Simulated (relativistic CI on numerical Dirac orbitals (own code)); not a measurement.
## U XXXII: q coefficients

These numbers are calculated, not measured: Dirac-Coulomb-Breit CI, orbitals from a KLI potential per configuration, derivatives by finite differences, unscaled Slater integrals, QED left out (own radial code, finite nucleus).

Configuration list (outside the closed core [Kr] 4d10): 4f14 5s, 4f14 5p, 4f13 5s2, 4f14 5d, 4f12 5s 5p2, 4f14 5f, 4f13 5s 5p, 4f13 5p2. Levels of other configurations are missing.

With x = (α/α₀)² − 1 an excitation energy changes as ω = ω₀ + qx; K = 2q/ω₀ is the relative enhancement. Terms are leading LS components, so labels can repeat.

Lowest level 4f14 5s 2S_1/2.

```
             Level  ω₀ (cm⁻¹)    q (cm⁻¹)
   4f14 5p 2P°_1/2     557482      131200
   4f14 5p 2P°_3/2    1146485      953300
  4f13 5s2 2F°_7/2    1202646  -1.332e+06
  4f13 5s2 2F°_5/2    1293541  -1.248e+06
 4f13 5s 5p 4D_7/2    1694292  -1.213e+06
 4f13 5s 5p 2G_7/2    1735686  -1.195e+06
 4f13 5s 5p 2G_9/2    1736974  -1.201e+06
 4f13 5s 5p 2D_5/2    1741116  -1.199e+06
 4f13 5s 5p 4G_5/2    1787295   -1.13e+06
 4f13 5s 5p 2G_7/2    1829876  -1.117e+06
 4f13 5s 5p 2D_5/2    1830651   -1.11e+06
 4f13 5s 5p 4F_3/2    1835303   -1.11e+06
    4f14 5d 2D_3/2    2008105      991500
    4f14 5d 2D_5/2    2117030    1.11e+06
4f13 5s 5p 4G_11/2    2285595     -371100
 4f13 5s 5p 2D_3/2    2297283     -365500
 4f13 5s 5p 4D_5/2    2301455     -368000
 4f13 5s 5p 2F_7/2    2307966     -369400
 4f13 5s 5p 4F_9/2    2308778     -369200
  4f13 5p2 2F°_7/2    2330132  -1.069e+06
 4f13 5s 5p 4D_1/2    2366355     -286900
 4f13 5s 5p 4D_3/2    2381311     -288000
 4f13 5s 5p 2G_9/2    2383372     -327600
```

At this charge energies of transitions that change n are usually good to better than 1 %, and those within a shell (Δn = 0) to a few per cent.

Q: Which transition from the lowest level has the largest |K|?

A: 4f13 5s2 2F°_7/2 at 1202646 cm⁻¹, K = -2.21.
